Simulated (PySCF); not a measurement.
`C1(OC)=CC=C(CN)C=C1`, C8H11NO

Geometry:
```csv
atom,x (Å),y (Å),z (Å)
C1,3.652,0.197,0.757
O2,2.929,-0.074,-0.408
C3,1.579,-0.024,-0.362
C4,0.907,-0.309,-1.558
C5,-0.479,-0.286,-1.602
C6,-1.240,0.027,-0.468
C7,-2.746,0.101,-0.537
N8,-3.365,-0.176,0.741
C9,-0.560,0.304,0.717
C10,0.835,0.281,0.782
H11,3.466,1.220,1.130
H12,4.715,0.103,0.499
H13,3.417,-0.519,1.565
H14,1.502,-0.555,-2.439
H15,-0.986,-0.521,-2.543
H16,-3.035,1.126,-0.832
H17,-3.085,-0.553,-1.369
H18,-4.368,-0.018,0.700
H19,-3.224,-1.150,1.001
H20,-1.148,0.535,1.608
H21,1.327,0.501,1.730
```

Computed, not measured: quadratic response CAM-B3LYP/aug-cc-pVDZ first hyperpolarisability, Taylor convention, gas phase (PySCF). Geometry: PBE0-D3(BJ)/def2-SVP.

Question: What is the first hyperpolarisability, and how does it disperse?

Answer: In 10⁻³⁰ esu, Taylor convention; the vector part is βᵢ = ⅓ Σⱼ (βᵢⱼⱼ + βⱼᵢⱼ + βⱼⱼᵢ); β∥ is 3/5 of the vector part along the dipole, the dipole points from − to +:
| process | λ (nm) | β vector norm | β∥ | β HRS | depolarisation ratio |
| --- | --- | --- | --- | --- | --- |
| static β(0;0,0) | ∞ | 2.58 | -1.08 | 1.11 | 4.41 |
| second harmonic β(−2ω;ω,ω) | 1907 | 2.77 | -1.15 | 1.19 | 4.45 |
| Pockels β(−ω;ω,0) | 1907 | 2.64 | -1.10 | – | – |
| second harmonic β(−2ω;ω,ω) | 1064 | 3.26 | -1.36 | 1.40 | 4.54 |
| Pockels β(−ω;ω,0) | 1064 | 2.78 | -1.16 | – | – |

Question: Which lowest excitations, dipole and polarisabilities go with it?

Answer: S1 4.99 eV (f = 0.032); S2 5.43 eV (f = 0.032); S3 5.64 eV (f = 0.084); dipole 0.84 D; isotropic α 111.4 au static, 111.9 au at 1907 nm, 112.8 au at 1064 nm, 113.1 au at 953.5 nm, 117.3 au at 532 nm.

Cost: the PySCF run behind this (21 atoms in its input) took 1.9 min (wall time) on one thread of Arm Neoverse V1, with a peak memory of 1.5 GiB. The host was shared with other jobs, which can slow a run.
